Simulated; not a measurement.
Values are calculated unless marked as measured or tabulated.
Task: Excited configurations of At3+: one electron is placed in a higher orbital outside [Hg] 6p1. The ground configuration is [Hg] 6p2. Code: a radial shooting solver on a logarithmic mesh with Libxc functionals. Model: Dirac Kohn-Sham, LDA (Slater exchange, Perdew-Wang correlation), spin-unpolarised, spherical densities, finite nucleus; open shells are shared between the two j in proportion to 2j + 1; Fermi nuclear charge, rms radius 5.5391 fm. Excitation = E - E(ground); binding = E(ion) - E, where the ion is the core of charge +4; n* = 4/sqrt(2 binding) in atomic units, and the quantum defect is n - n*. Eigenvalue and <r> are those of j = l + 1/2.

outer orbital  excitation (eV)  binding (eV)     n*  quantum defect  eigenvalue (eV)  <r> (bohr)
5f                      19.477        18.355  3.444           1.556          -14.240       2.735
6d                      15.562        22.271  3.126           2.874          -18.744       3.189
6f                      26.495        11.337  4.382           1.618           -9.705       5.783
7s                      15.685        22.148  3.135           3.865          -19.576       3.840
7d                      25.298        12.535  4.167           2.833          -10.958       6.058
7f                      30.162         7.670  5.327           1.673           -6.714       9.347

Estimate the row for 7p.

Result: excitation (eV) 20.062; binding (eV) 17.770; n* 3.500; quantum defect 3.500; eigenvalue (eV) -15.291; <r> (bohr) 4.643. The Delta-SCF ionisation energy is 37.833 eV (NIST Atomic Spectra Database: 39.650 eV, semi-empirical). Self-interaction in the functional shifts the binding energies and quantum defects, so they are the method's values and not measured ones. Spin polarisation and multiplet splitting are left out, so open shells lie too high by an amount that depends on their filling. Sharing an open shell by 2j + 1 raises it above the true ground level by a part of the spin-orbit splitting, which enters the differences from NIST.

Beside tabulated values, note that spin-unpolarised runs miss the spin-polarisation part of the exchange energy of open shells.

Timing: 9 timed runs behind this took 0.18 to 0.2 s of wall time each (median 0.2 s), on one thread (processor not recorded).
